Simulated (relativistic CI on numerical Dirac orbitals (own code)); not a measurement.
Energy levels of Lv55+

Calculated at this level of theory: Dirac-Coulomb-Breit CI, KLI orbitals optimised for each configuration, model QED (radiative potential, 1s self-energy scaled to tabulated hydrogen-like ionisation energies up to Z = 110 and extrapolated), unscaled Slater integrals (own radial code, finite nucleus).

Configuration list (outside the closed core [Kr]): 4d10 4f14 5s, 4d10 4f14 5p, 4d10 4f14 5d, 4d10 4f13 5s2, 4d10 4f14 5f, 4d10 4f14 5g, 4d10 4f13 5s 5p, 4d9 4f14 5s2, 4d10 4f14 6s, 4d10 4f13 5s 5d, 4d10 4f14 6p, 4d9 4f14 5s 5p, 4d10 4f13 5s 5f, 4d10 4f14 6d, 4d10 4f13 5s 6s, 4d10 4f13 5s 5g. Double excitations out of closed p, d and f shells are left out; levels of such configurations are missing from the list, as are those of other unlisted configurations, and high levels can miss mixing partners.

The lowest level is 4d10 4f14 5s 2S_1/2, with 100 % of that term; Hund's rules for 4d10 4f14 5s give 2S with J = 1/2, in agreement.

| No. | Configuration | Term | J | E (Ry) | % | Lifetime (s) | jj configuration (%) |
| --- | --- | --- | --- | --- | --- | --- | --- |
| 1 | 4d10 4f14 5s | 2S | 1/2 | 0.0000 | 100 |  | 5s (100) |
| 2 | 4d10 4f14 5p | 2P° | 1/2 | 8.9841 | 100 | 1.06e-11 | 5p1/2 (100) |
| 3 | 4d10 4f13 5s2 | 2F° | 7/2 | 31.7380 | 100 | 5.86e-04 | 4f7/2^7 (100) |
| 4 | 4d10 4f13 5s2 | 2F° | 5/2 | 35.1140 | 100 | 1.29e-06 | 4f5/2^5 4f7/2^8 (100) |
| 5 | 4d10 4f14 5p | 2P° | 3/2 | 35.2301 | 100 | 1.80e-13 | 5p3/2 (100) |
| 6 | 4d10 4f13 5s 5p | 4D | 7/2 | 39.7271 | 31 | 1.70e-09 | 4f7/2^7 5s 5p1/2 (100) |
| 7 | 4d10 4f13 5s 5p | 2G | 9/2 | 40.3780 | 42 | 1.91e-11 | 4f7/2^7 5s 5p1/2 (100) |
| 8 | 4d10 4f13 5s 5p | 2G | 7/2 | 40.4054 | 33 | 1.95e-11 | 4f7/2^7 5s 5p1/2 (100) |
| 9 | 4d10 4f13 5s 5p | 2D | 5/2 | 40.4156 | 40 | 1.91e-11 | 4f7/2^7 5s 5p1/2 (100) |
| 10 | 4d10 4f13 5s 5p | 4G | 5/2 | 43.1236 | 55 | 7.40e-10 | 4f5/2^5 4f7/2^8 5s 5p1/2 (100) |
| 11 | 4d10 4f13 5s 5p | 2G | 7/2 | 43.7726 | 42 | 1.90e-11 | 4f5/2^5 4f7/2^8 5s 5p1/2 (100) |
| 12 | 4d10 4f13 5s 5p | 2F | 5/2 | 43.8349 | 28 | 1.94e-11 | 4f5/2^5 4f7/2^8 5s 5p1/2 (100) |
| 13 | 4d10 4f13 5s 5p | 4F | 3/2 | 43.8527 | 46 | 1.72e-11 | 4f5/2^5 4f7/2^8 5s 5p1/2 (100) |
| 14 | 4d10 4f14 5d | 2D | 3/2 | 48.7954 | 100 | 1.14e-13 | 5d3/2 (100) |
| 15 | 4d10 4f14 5d | 2D | 5/2 | 53.1091 | 100 | 7.88e-13 | 5d5/2 (100) |
| 16 | 4d10 4f13 5s 5p | 4G | 11/2 | 66.1865 | 100 | 3.12e-09 | 4f7/2^7 5s 5p3/2 (100) |
| 17 | 4d10 4f13 5s 5p | 2D | 3/2 | 66.3654 | 74 | 5.20e-10 | 4f7/2^7 5s 5p3/2 (100) |
| 18 | 4d10 4f13 5s 5p | 4D | 5/2 | 66.4155 | 38 | 1.04e-11 | 4f7/2^7 5s 5p3/2 (100) |
| 19 | 4d10 4f13 5s 5p | 2F | 7/2 | 66.4978 | 35 | 9.98e-12 | 4f7/2^7 5s 5p3/2 (100) |
| 20 | 4d10 4f13 5s 5p | 4F | 9/2 | 66.5091 | 55 | 1.65e-11 | 4f7/2^7 5s 5p3/2 (100) |
| 21 | 4d10 4f13 5s 5p | 2D | 5/2 | 67.2465 | 65 | 1.57e-13 | 4f7/2^7 5s 5p3/2 (97) |
| 22 | 4d10 4f13 5s 5p | 2G | 9/2 | 67.4195 | 71 | 1.21e-13 | 4f7/2^7 5s 5p3/2 (100) |
| 23 | 4d10 4f13 5s 5p | 2F | 7/2 | 67.6464 | 67 | 1.18e-13 | 4f7/2^7 5s 5p3/2 (100) |
| 24 | 4d10 4f13 5s 5p | 4D | 1/2 | 69.4394 | 100 | 3.13e-09 | 4f5/2^5 4f7/2^8 5s 5p3/2 (100) |
| 25 | 4d10 4f14 5f | 2F° | 5/2 | 69.4447 | 100 | 5.06e-13 | 5f5/2 (100) |
| 26 | 4d10 4f13 5s 5p | 4D | 3/2 | 69.6199 | 64 | 8.12e-12 | 4f5/2^5 4f7/2^8 5s 5p3/2 (100) |
| 27 | 4d10 4f13 5s 5p | 2G | 9/2 | 69.7232 | 59 | 8.63e-11 | 4f5/2^5 4f7/2^8 5s 5p3/2 (100) |
| 28 | 4d10 4f13 5s 5p | 4F | 5/2 | 69.8391 | 48 | 8.12e-11 | 4f5/2^5 4f7/2^8 5s 5p3/2 (100) |
| 29 | 4d10 4f13 5s 5p | 4F | 7/2 | 69.8884 | 32 | 6.89e-12 | 4f5/2^5 4f7/2^8 5s 5p3/2 (100) |
| 30 | 4d10 4f13 5s 5p | 2D | 3/2 | 70.6630 | 70 | 1.36e-13 | 4f5/2^5 4f7/2^8 5s 5p3/2 (99) |

Energies count from the lowest computed level; ° marks odd parity; lifetimes are radiative, by E1, M1, E2, M2, E3 decay to levels of this space only. Filled j subshells are mostly left out of the jj labels.

The mean weight of the leading LS term, summed over parents, in these 30 levels is 67 %, and that of the leading jj configuration (from the same eigenvectors) 100 %, so jj coupling describes them better and the LS labels are nominal.

At this charge energies of transitions that change n are usually good to better than 1 %, and those within a shell (Δn = 0) to a few per cent.

LS names give the leading component of a level, which can be under half, so a name can repeat, a term be missing and a line seem to break the LS rules.

Time and hardware: the run behind this needed 0.78 s of wall time on one thread of Intel Xeon 6975P-C (Granite Rapids). The host was shared with other jobs.
